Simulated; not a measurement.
All-electron atom: Er III in [Xe] 4f11.5 5f0.5 (fractional occupations, a model configuration). All-electron calculation, Dirac Kohn-Sham, BLYP, spin-unpolarised, spherical densities, point nucleus; open shells fill j = l - 1/2 first. Program: a radial shooting solver on a logarithmic mesh with Libxc functionals.

Normalised radial functions P(r) = r R(r) (large component), r in bohr:

```
   r/bohr * 6s1/2, o 5f5/2 (the largest magnitude, 0.615, reaches the edge; | marks zero, & curves that meet)
 0.002701                             o *
   0.0044                             o *
 0.007168                             o  *
  0.01168                             o  *
  0.01902                             o*
  0.03099                            *o
  0.05008                         *   o
  0.08159                           * o
   0.1329                             |o   *
   0.2165                             | o *
   0.3527                     *       |   o
   0.5746                            *|   o
   0.9361                             | o            *
    1.513                           o*|
    2.464  *                  o       |
    4.015        *    o               |
     6.54           o             *   |
    10.65                      o      *
    17.36                            o*
```

6s1/2 (empty): eigenvalue -17.340 eV, 5 radial nodes at r = 0.0246, 0.0975, 0.253, 0.587, 1.48 bohr, <r> = 3.19 bohr, 90 % of the charge inside 4.57 bohr. 5f5/2: eigenvalue -5.412 eV, 1 radial node at r = 1.23 bohr, <r> = 6.31 bohr, 90 % of the charge inside 9.24 bohr.

Time and hardware: the run behind this needed 0.23 s (wall time) on one thread (processor not recorded).
